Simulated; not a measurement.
`C[SiH2][AlH][AlH2]` + H₂O → `C[SiH2][AlH][OH]` + `[AlH3]` at 400 K and 1 bar (formal hydrolysis of the Al–Al bond).

Computed with an electronic-structure code on PBE0-D4/def2-TZVP structures; ΔE is electronic, products minus reactants. CCSD(T)/CBS is the MP2 limit (def2-TZVPP, def2-QZVPP) plus CCSD(T) − MP2 in def2-TZVPP, frozen cores. This one scheme is used for every species. Each species was taken in one conformer, which may not be the lowest.

```
             species  CCSD(T)/CBS energy (Eh)  H − E (kJ/mol)  S (J/(mol·K))
`C[SiH2][AlH][AlH2]`               -815.93865           235.2          445.8
                 H₂O                -76.37941            69.8          198.6
  `C[SiH2][AlH][OH]`               -648.58826           231.3          403.4
            `[AlH3]`               -243.78045            63.6          220.9
```

H − E and S are ideal-gas, rigid-rotor, harmonic terms from PBE0-D4/def2-TZVP, for one conformer and one mirror image of each species. 1 Eh = 2625.50 kJ/mol, R = 8.31446 J/(mol·K).

Problem. By hand: ΔE, ΔH, ΔS and ΔG.

Solution. ΔE = (-648.58826) + (-243.78045) − (-815.93865) − (-76.37941) = -0.05065 Eh = -133.0 kJ/mol. Δ(H − E) = 231.3 + 63.6 − 235.2 − 69.8 = -10.1, so ΔH = -143.1 kJ/mol. ΔS = 403.4 + 220.9 − 445.8 − 198.6 = -20.1 J/(mol·K). ΔG = -143.1 − 400 × (-20.1)/1000 = -135.1 kJ/mol.

Problem. By hand: the equilibrium constant, and the temperature at which ΔG would vanish if ΔH and ΔS stayed fixed.

Solution. log₁₀ K = −ΔG/(RT ln 10) = 17.6. ΔG = 0 at ΔH/ΔS = 7119 K, far beyond where these terms or the molecules hold.

ΔH outweighs TΔS. A doubt of 5 kJ/mol in ΔE shifts log₁₀ K by 0.7 here. Other conformers and mirror images would add mixing entropy, several J/(mol·K) or more a flexible species. Modes under 60 cm⁻¹, often nearly free rotors, make the harmonic entropy too high. These are equilibria of isolated gas molecules and say nothing of rates. Largest T1 diagnostic: 0.012 (customary marks: 0.02 for closed shells, 0.045 for open ones).

Wall-clock times of runs on species here (3 to 12 atoms): PBE0-D4/def2-TZVPP single point (4 runs), 0.2 to 3.2 s each; PBE0-D4/def2-TZVP relaxation (4 runs), 0.8 to 32 s each; MP2/def2-QZVPP single point (2 runs), 14 to 22 s each; PBE0-D4/def2-TZVP vibrational analysis (4 runs), 0.8 s to 2.4 min each. They ran on 2 to 4 threads of Intel Xeon Platinum 8488C or Intel Xeon Platinum 8581C (where recorded). Some hosts were shared, so the times are rough. The program was a development build.
